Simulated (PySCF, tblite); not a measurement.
Isomers of CH12OSi5. Calculated harmonic vibrations of the isolated species, GFN2-xTB (tblite), most abundant isotopes, no scaling. Against measured fundamentals such values can be off by several per cent, at times by over 20. Modes of hydrogen on silicon can be 10 to 20 % off. One conformer each.

Electronic energies: PBE0/pcSseg-1 single points on the GFN2-xTB geometries (PySCF, gas phase).

| SMILES | electronic energy, lowest = 0 (kcal/mol) |
| --- | --- |
| C[Si@H]1[SiH2][Si@H](O[SiH3])[SiH2]1 | 13.8 |
| C[Si@H]1[SiH2][Si@@H](O[SiH3])[SiH2]1 | 13.5 |
| [SiH3][Si]1([SiH3])CO[SiH2][SiH2]1 | 45.1 |
| O=C([SiH3])[SiH2][SiH2][SiH2][SiH3] | 87.8 |
| C[SiH]1[SiH2][SiH2]O[SiH2][SiH2]1 | 0.0 |
| O[Si@H]1[SiH2]C[SiH2][SiH2][SiH2]1 | 19.4 |
| C[Si@@H]1[SiH2][SiH2][Si@@H](O)[SiH2]1 | 17.5 |

Question: How do GFN2-xTB zero-point energies change the relative energies?

Answer: 
```csv
SMILES,ZPE (kcal/mol),of it from modes above 1550 cm⁻¹,electronic (kcal/mol),"with ZPE, lowest = 0 (kcal/mol)",lowest mode (cm⁻¹),rings
C[SiH]1[SiH2][SiH2]O[SiH2][SiH2]1,72.0,40.7,0.0,0.0,26,1
C[Si@H]1[SiH2][Si@@H](O[SiH3])[SiH2]1,71.4,41.0,13.5,12.9,43,1
C[Si@H]1[SiH2][Si@H](O[SiH3])[SiH2]1,71.3,41.0,13.8,13.1,25,1
C[Si@@H]1[SiH2][SiH2][Si@@H](O)[SiH2]1,72.8,42.8,17.5,18.4,22,1
O[Si@H]1[SiH2]C[SiH2][SiH2][SiH2]1,71.5,41.3,19.4,18.9,36,1
[SiH3][Si]1([SiH3])CO[SiH2][SiH2]1,70.3,39.9,45.1,43.4,35,1
O=C([SiH3])[SiH2][SiH2][SiH2][SiH3],65.9,40.0,87.8,81.8,16,0
```

The zero-point energies span 6.9 kcal/mol, from `O=C([SiH3])[SiH2][SiH2][SiH2][SiH3]` to `C[Si@@H]1[SiH2][SiH2][Si@@H](O)[SiH2]1`. The order is unchanged.

Question: And how do the electronic energies of GFN2-xTB itself compare?

Answer: `C[SiH]1[SiH2][SiH2]O[SiH2][SiH2]1` 0.0; `C[Si@H]1[SiH2][Si@@H](O[SiH3])[SiH2]1` 13.5; `C[Si@H]1[SiH2][Si@H](O[SiH3])[SiH2]1` 14.0; `C[Si@@H]1[SiH2][SiH2][Si@@H](O)[SiH2]1` 54.7; `O[Si@H]1[SiH2]C[SiH2][SiH2][SiH2]1` 44.1; `[SiH3][Si]1([SiH3])CO[SiH2][SiH2]1` 44.1; `O=C([SiH3])[SiH2][SiH2][SiH2][SiH3]` 85.6 kcal/mol, lowest = 0. Against the energies above, taken from the same isomer `C[SiH]1[SiH2][SiH2]O[SiH2][SiH2]1`, the largest difference is 37.2 kcal/mol.

Question: What do entropy and thermal enthalpy add at 298.15 K and 1 bar (rigid rotor, harmonic oscillator, one conformer each)?

Answer: 
```json
{"SMILES": "C[Si@H]1[SiH2][Si@@H](O[SiH3])[SiH2]1", "point group": "Cs", "symmetry number": "1", "S (cal/(mol K))": "120.7", "H − H(0) (kcal/mol)": "9.90", "ZPE + H − H(0) − TS (kcal/mol)": "45.3"}
{"SMILES": "O[Si@H]1[SiH2]C[SiH2][SiH2][SiH2]1", "point group": "C1", "symmetry number": "1", "S (cal/(mol K))": "115.0", "H − H(0) (kcal/mol)": "9.26", "ZPE + H − H(0) − TS (kcal/mol)": "46.5"}
{"SMILES": "[SiH3][Si]1([SiH3])CO[SiH2][SiH2]1", "point group": "C1", "symmetry number": "1", "S (cal/(mol K))": "122.4", "H − H(0) (kcal/mol)": "9.79", "ZPE + H − H(0) − TS (kcal/mol)": "43.6"}
```

Not tabulated: `C[SiH]1[SiH2][SiH2]O[SiH2][SiH2]1` (point group not settled); `C[Si@H]1[SiH2][Si@H](O[SiH3])[SiH2]1` (lowest mode only 25 cm⁻¹); `C[Si@@H]1[SiH2][SiH2][Si@@H](O)[SiH2]1` (lowest mode only 22 cm⁻¹); `O=C([SiH3])[SiH2][SiH2][SiH2][SiH3]` (lowest mode only 16 cm⁻¹).

Wall time of the runs with 19 atoms in the input: PBE0/pcSseg-1 NMR shielding in PySCF (7 runs), 38 s to 2.1 min each. They ran on one thread of various AMD EPYC and Arm Neoverse processors. Each time covers all that its run computed. The hosts were shared with other jobs.
